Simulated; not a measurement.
Reactions of CH₉NOSi₂, SMILES `CO[SiH2][SiH2]N`.

Program: an electronic-structure code. Geometries: PBE0-D4/def2-TZVP. ΔE: electronic, gas phase. CCSD(T)/CBS adds triple-zeta CCSD(T) − MP2 to the extrapolated MP2 energy (def2 sets, frozen cores). This one scheme is used for every species, atoms too. DFT in def2-TZVPP. Open shells (•) are unrestricted, without spin–orbit coupling. Spin–orbit coupling would lower the free atoms: a little for C, O, Si. Bonds to Ge are less sure, by a few kJ/mol each and by 10 to 20 or more in all where they break to atoms, as the def2 sets lack core-valence functions. Scalar relativity is left out up to krypton. Each species was taken in one conformer, which may not be the lowest.

```json
{"reaction": "`CO[SiH2][SiH2]N` + `O[C](F)(F)[AlH2]` → `CO[SiH2][AlH2]` + `N[SiH2]C(O)(F)F`", "CCSD(T)/CBS(def2) (kJ/mol)": "-14"}
{"reaction": "`CO[SiH2][SiH2]N` + `N[SiH](N)Cl` → `N[SiH2]N[SiH](N)Cl` + `CO[SiH3]`", "CCSD(T)/CBS(def2) (kJ/mol)": "-89"}
{"reaction": "`CO[SiH2][SiH2]N` + NH₃ → `N[SiH2][SiH2]N` + CH₃OH", "CCSD(T)/CBS(def2) (kJ/mol)": "43"}
{"reaction": "`CO[SiH2][SiH2]N` + `N[Si](N)(O)O` → `N[SiH2][Si](N)(O)O` + `CO[SiH2]N`", "CCSD(T)/CBS(def2) (kJ/mol)": "7"}
{"reaction": "`CO[SiH2][SiH2]N` + HCl → `CO[SiH2][SiH2]Cl` + NH₃", "CCSD(T)/CBS(def2) (kJ/mol)": "?"}
{"reaction": "`CO[SiH2][SiH2]N` → C• + 9 H• + N• + O• + 2 Si•", "CCSD(T)/CBS(def2) (kJ/mol)": "4801"}
{"reaction": "`CO[SiH2][SiH2]N` + `CC(=O)O` → `CO[SiH2]OC(C)=O` + `N[SiH3]`", "CCSD(T)/CBS(def2) (kJ/mol)": "?"}
{"reaction": "`CO[SiH2][SiH2]N` + `F[SiH]` → `N[SiH2][SiH2]F` + `CO[SiH]`", "CCSD(T)/CBS(def2) (kJ/mol)": "?"}
{"reaction": "`CO[SiH2][SiH2]N` + `[NH2][GeH3]` → `CO[SiH2][NH][GeH3]` + `N[SiH3]`", "CCSD(T)/CBS(def2) (kJ/mol)": "-90"}
{"reaction": "`CO[SiH2][SiH2]N` + HCl → `N[SiH2][SiH2]Cl` + CH₃OH", "CCSD(T)/CBS(def2) (kJ/mol)": "-14"}
```

(1) Fill in the missing values. (Estimate.)

Largest T1 diagnostic: 0.015, for `CO[SiH]`.

Results:

(1) Computed: `CO[SiH2][SiH2]N` + HCl → `CO[SiH2][SiH2]Cl` + NH₃: -56.9 kJ/mol; `CO[SiH2][SiH2]N` + `CC(=O)O` → `CO[SiH2]OC(C)=O` + `N[SiH3]`: -113.1 kJ/mol; `CO[SiH2][SiH2]N` + `F[SiH]` → `N[SiH2][SiH2]F` + `CO[SiH]`: -23.4 kJ/mol.

Wall times of runs on species here (2 to 15 atoms): PBE0-D4/def2-TZVPP single point (24 runs), 0.2 to 15 s each on 2 to 4 threads, plus one NVIDIA H100 GPU for 4 of the runs; CCSD(T)/def2-TZVPP single point (24 runs), 0.25 s to 9.1 min each on 2 to 4 threads, plus one NVIDIA H100 GPU for 5 of the runs; PBE0-D4/def2-TZVP relaxation (24 runs), 0.65 s to 2.6 min each on 2 to 4 threads, plus one NVIDIA H100 GPU for 5 of the runs; PBE0-D4/def2-TZVP vibrational analysis (17 runs), 1.5 s to 3.5 min each on 2 to 4 threads. They ran on various AMD EPYC, Arm Neoverse and Intel Xeon processors (where recorded). Some hosts and some GPUs were shared with other jobs. The program was a development build.
